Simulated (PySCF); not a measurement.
Excitation energy of At⁺ by level of theory

At⁺ [Xe] 4f14 5d10 6s2 6p4 (3P) → At⁺ [Xe] 4f14 5d10 6s2 6p3 6d1 (5D), as a difference of total energies. Calculation: PySCF 2.14, in x2c-TZVPPall with one added diffuse shell each of s, p, d, f type (12s8p7d4f, 99 functions); the spin-free X2C one-electron Hamiltonian (Gaussian nucleus). Correlated levels: valence and next inner shell: [Kr] 4d10 4f14 frozen. The calculations carry no spin-orbit coupling.

| method | excitation energy (eV) |
| --- | --- |
| UHF | 9.213 |
| MP2 (valence and next inner shell) | 9.772 |
| SCS-MP2 (valence and next inner shell) | 9.855 |
| CCSD (valence and next inner shell) | 9.794 |
| CCSD(T) (valence and next inner shell) | 9.825 |

**Question.** How much does correlation contribute at CCSD(T) (valence and next inner shell)?

**Answer.** 9.825 − (9.213) = 0.612 eV, measured against UHF.

Spin-orbit coupling is strong in these open shells (close to jj coupling). The scalar numbers leave it out and a first-order estimate fails, so it can dominate the gap to the real levels.

The promoted electron is Rydberg-like, and one or two diffuse shells describe it only roughly, which tends to raise the upper state.
